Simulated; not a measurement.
Abridged output of a molecular run:

```
Functional definition: HF
1462 factors; integrals over basis functions are off by at most 9.6e-4 eV
mean field evaluation 1: about -23525.0909 eV, gradient 3.1e1 eV
mean field evaluation 2: about -23525.3889 eV, gradient 3.1e1 eV
mean field evaluation 4: about -23528.2330 eV, gradient 4.0e0 eV
mean field evaluation 8: about -23528.3006 eV, gradient 3.1e-1 eV
mean field evaluation 16: about -23528.3014 eV, gradient 2.7e-6 eV
mean field -23528.30140117 eV, -864.6491284374 hartree, gradient 2.7e-6 eV, S^2 0.000000; 0 other end points of the search recorded, 0 dependent functions left out
13 core orbitals not correlated: weight in the atoms' cores, before any rotation towards them, 1.000 or more for the frozen orbitals, at most 0.000 for the correlated occupied ones
reference -23528.30140117 eV, -864.6491284374 hartree; 15, 15 occupied and 219, 219 virtual orbitals, 1462 factors
second order -23.52515752 eV of doubles, -0.00000000 eV of singles
cycle   1  -24.12872457 eV  change   -6.0e-1 eV  update   1.1e-1
cycle   2  -24.72741285 eV  change   -6.0e-1 eV  update   3.4e-2
cycle   3  -24.86871751 eV  change   -1.4e-1 eV  update   1.8e-2
cycle   4  -24.86040288 eV  change    8.3e-3 eV  update   4.4e-3
cycle   5  -24.85816500 eV  change    2.2e-3 eV  update   2.0e-3
cycle   6  -24.85902286 eV  change   -8.6e-4 eV  update   5.0e-4
cycle   7  -24.85884073 eV  change    1.8e-4 eV  update   2.1e-4
cycle   8  -24.85879684 eV  change    4.4e-5 eV  update   6.7e-5
cycle   9  -24.85881793 eV  change   -2.1e-5 eV  update   3.1e-5
perturbative correction -1.02789679 eV, -0.0377745103 hartree
Total energy: -23554.18811589 eV, -865.6004476569 hartree
```

Its atoms:

```xyz
10

C    -1.487   -0.721    0.910
C    -0.791    0.115    0.157
F    -1.448    0.993   -0.639
Si    1.076    0.247    0.056
S     1.809   -0.210   -1.894
H    -2.571   -0.723    0.909
H    -0.968   -1.428    1.544
H     1.474    1.620    0.451
H     1.655   -0.769    0.965
H     1.252    0.875   -2.459
```

**Question.** Which basis set was used?
A. def2-TZVPP
B. def2-TZVPPD
C. def2-SVPD
D. def2-SVP

**Answer.** A. It gives 247 functions.

**Question.** Write the keys of the input that set method, charge and spin (a neutral closed shell needs none for the last two).

**Answer.** 
```yaml
correlation: {method: ccsd_t}
```

Wall-clock times of runs on this molecule (10 atoms): CCSD(T)/def2-SVP single point, 1.6 s; CCSD(T)/def2-TZVPP single point, 35 s. They ran on 4 threads of AMD EPYC 9R45. The hosts were shared, so the times are rough. The program was a development build.
